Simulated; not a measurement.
Pt2+, 76 electrons, occupied as [Xe] 4f14 5d7 6p1 (not the ground configuration).

Method: scalar-relativistic Kohn-Sham, SCAN, spin-unpolarised, spherical densities, finite nucleus; meta-GGA in the generalised Kohn-Sham scheme; Fermi nuclear charge, rms radius 5.427 fm; computed with a radial shooting solver on a logarithmic mesh with Libxc functionals.

Energy parts (hartree):
| part | energy |
|---|---|
| total | -18410.8896 |
| kinetic | 20524.4590 |
| electron-nucleus | -45670.6662 |
| Hartree | 7089.9427 |
| exchange-correlation | -354.6252 |

Orbitals (lengths in bohr, moments of r in powers of bohr; r(max) is where P^2 peaks):
| orbital | occ. | eigenvalue (hartree) | <1/r> | r(max) |
|---|---|---|---|---|
| 1s | 2 | -2885.572 | 93.92 | 0.01062 |
| 2s | 2 | -508.7693 | 22.04 | 0.06117 |
| 2p | 6 | -440.9840 | 19.67 | 0.05059 |
| 3s | 2 | -120.7152 | 8.174 | 0.1724 |
| 3p | 6 | -100.8580 | 7.470 | 0.1715 |
| 3d | 10 | -79.26759 | 7.027 | 0.1400 |
| 4s | 2 | -26.93278 | 3.489 | 0.3900 |
| 4p | 6 | -20.39102 | 3.158 | 0.4099 |
| 4d | 10 | -12.41265 | 2.826 | 0.4182 |
| 5s | 2 | -4.77899 | 1.417 | 0.8669 |
| 4f | 14 | -3.58380 | 2.390 | 0.3855 |
| 5p | 6 | -3.05997 | 1.209 | 0.9771 |
| 5d | 7 | -1.10639 | 0.8658 | 1.220 |
| 6p | 1 | -0.58137 | 0.4115 | 2.696 |

The highest occupied level is 6p at -15.820 eV. The density falls to 0.001 e/bohr^3 at r = 4.10 bohr. The electron density at the nucleus is 2.116e+06 e/bohr^3 (large components only). Summed over all electrons, <r^2> = 48.51 bohr^2, which gives a Langevin (diamagnetic) susceptibility term of -38.4 x 10^-6 cm^3/mol.

Cost: the calculation behind this took 0.14 s of wall time on one thread (processor not recorded).
